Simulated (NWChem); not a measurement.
```tsv
	SMILES	formula	geometry optimised at
A	[I][AlH][I]	AlHI2	PBE0/def2-SVP
B	[SiH3][SiH2]C=O	CH6OSi2	PBE0/def2-SVP
C	c1cc2sccc2s1	C6H4S2	B3LYP/6-31G* (spherical d)
D	[SiH3]/C=C\Cl	C2H5ClSi	PBE0/def2-SVP
```

Rank by dipole moment, lowest first, as NWChem gives it at PBE0/def2-SVP; def2 core potentials past Kr. Flexible species stand in one conformer each, which need not be the lowest.

C (0.00 D), A (0.66 D), D (1.35 D), B (2.03 D)
